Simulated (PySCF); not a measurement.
Ligand exchange on a metal centre used in film growth or etching (M(amd)X3, M = Zr). Isolated molecules, 0 K electronic values unless said otherwise. One relaxed conformer stands for each flexible species; it need not be the lowest.

Calculation: TPSSh-D3(BJ)/def2-TZVP // BP86-D3(BJ)/def2-SVP in PySCF. 

```json
[
 {"species": "X = Cl ([Zr(formamidinato)(Cl)3])", "LUMO (eV)": "-2.69", "charge on the central atom (Mulliken) (e)": "1.41"},
 {"species": "X = F ([Zr(formamidinato)(F)3])", "LUMO (eV)": "-1.81", "charge on the central atom (Mulliken) (e)": "1.76"},
 {"species": "X = Br ([Zr(formamidinato)(Br)3])", "LUMO (eV)": "-2.81", "charge on the central atom (Mulliken) (e)": "1.37"},
 {"species": "X = OH ([Zr(formamidinato)(OH)3])", "LUMO (eV)": "-0.69", "charge on the central atom (Mulliken) (e)": "1.74"},
 {"species": "X = NH2 ([Zr(formamidinato)(NH2)3])", "LUMO (eV)": "-0.64", "charge on the central atom (Mulliken) (e)": "1.70"},
 {"species": "X = H", "LUMO (eV)": "-2.06", "charge on the central atom (Mulliken) (e)": "0.94"}
]
```
